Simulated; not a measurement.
Isolated molecules relaxed with PBE0-D4/def2-TZVP; ΔE leaves out vibrations. CCSD(T)/CBS is the MP2 limit (def2-TZVPP, def2-QZVPP) plus CCSD(T) − MP2 in def2-TZVPP, frozen cores. This one scheme is used for every species. Functionals use def2-TZVPP. B3LYP here is the variant with VWN-RPA as its local correlation; programs differ in this. One conformer a species, not always the lowest.

`CC[Si]N` + `CNC` → `CN(C)[Si]N` + `CC`  (ligand exchange at the Si–C bond)

(1) Is it downhill or uphill in electronic energy at CCSD(T)/CBS, and by how much? (An estimate is asked.)

(2) What do these levels give: B97M-V, B3LYP-D4, PBE-QIDH, PBE, BLYP, BHLYP, HF/def2-SVP, SCS-MP2/def2-TZVPP, CCSD(T)/def2-TZVPP, MP2/def2-QZVPP, HF/CBS(def2), CCSD/CBS(def2)? (Best estimate.)

Largest T1 diagnostic among the species: 0.013.

Answers

(1) The calculation gave: Downhill: ΔE = -26.4 kcal/mol.

(2) The program gave: B97M-V -26.9, B3LYP-D4 -27.3, PBE-QIDH -26.6, PBE -25.2, BLYP -26.3, BHLYP -26.9, HF/def2-SVP -25.9, SCS-MP2/def2-TZVPP -27.7, CCSD(T)/def2-TZVPP -26.6, MP2/def2-QZVPP -27.9, HF/CBS(def2) -26.6, CCSD/CBS(def2) -26.1 kcal/mol.

The D4 term adds −0.8 kcal/mol with B3LYP and −0.5 kcal/mol with PBE0; it sums over pairs of atoms, weighted by their polarisabilities, and B3LYP, whose exchange is more repulsive, gets the larger term. Leaving LDA and LC-ωPBE aside and taking each functional with its dispersion term where it has one, the values, not all of them listed here, spread over 1.8 kcal/mol, from BHLYP-D4 to PBE-D4. LDA lies −1.5 kcal/mol from PBE without D4.

Wall times of runs on species here (8 to 13 atoms): PBE-D4/def2-TZVPP single point (4 runs), 0.75 to 3.9 s each on 2 to 4 threads; B3LYP-D4/def2-TZVPP single point (4 runs), 0.9 to 6.5 s each on 2 to 4 threads; PBE0-D4/def2-TZVP relaxation (4 runs), 2.7 to 46 s each on 2 to 4 threads; CCSD(T)/def2-QZVPP single point, 4.8 min on 2 threads. The processor was Arm Neoverse V1 (where recorded). Some hosts were shared, and the program was a development build.
